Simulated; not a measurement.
Stepwise reaction of `[CH3][Ge]([CH3])([CH3])[F]` with hydrogen fluoride, as a gas-phase model of exchange steps in deposition or etching. ΔE in kJ/mol; ΔG adds harmonic PBE0-D4 terms to CCSD(T)/CBS, at 1 bar.

Gas-phase electronic energies from the program, PBE0-D4/def2-TZVP geometries. CCSD(T)/CBS adds triple-zeta CCSD(T) − MP2 to the extrapolated MP2 energy (def2 sets, frozen cores). This one scheme is used for every species. DFT in def2-TZVPP. B3LYP here is the variant with VWN-RPA as its local correlation; programs differ in this. For Ge outer-core shells are correlated without core-valence functions, which leaves a few kJ/mol of doubt a bond. Scalar relativity is left out up to krypton.

```tsv
step	reaction	PBE-D4	B3LYP-D4	ωB97M-V	CCSD(T)/CBS	ΔG(500 K)
1	`[CH3][Ge]([CH3])([CH3])[F]` + H–F → `[CH3][Ge]([CH3])([F])[F]` + CH₄	-93.8	-102.0	-98.5	-89.9	-86.0
2	`[CH3][Ge]([CH3])([F])[F]` + H–F → `[CH3][Ge]([F])([F])[F]` + CH₄	-73.0	-80.3	-78.1	-69.4	-61.4
3	`[CH3][Ge]([F])([F])[F]` + H–F → `[F][Ge]([F])([F])[F]` + CH₄	-32.9	-39.1	-38.7	-29.6	-16.9
```

Q: By hand: ΔE of the 3 steps together at CCSD(T)/CBS.

A: (-89.9) + (-69.4) + (-29.6) = -188.9 kJ/mol, or -63.0 kJ/mol a step.

In ΔE each step is higher than the one before. All are downhill at CCSD(T)/CBS. ΔG lies between -86.0 and -16.9 kJ/mol a step. PBE-D4 differs from CCSD(T)/CBS by -3.9 to -3.3 kJ/mol a step. Only this route is followed, and other bonds may react first. Isolated molecules leave out the surface, adducts and barriers. Largest T1 diagnostic: 0.012.

Wall-clock times of runs on species here (2 to 14 atoms): PBE-D4/def2-TZVPP single point (6 runs), 0.2 to 3.3 s each; B3LYP-D4/def2-TZVPP single point (6 runs), 0.25 to 6.5 s each; PBE0-D4/def2-TZVP relaxation (6 runs), 0.76 to 21 s each; CCSD(T)/def2-TZVPP single point (6 runs), 0.25 s to 15 min each. They ran on 2 to 4 threads of various AMD EPYC, Arm Neoverse and Intel Xeon processors (where recorded). Some hosts were shared, so the times are rough. The program was a development build.
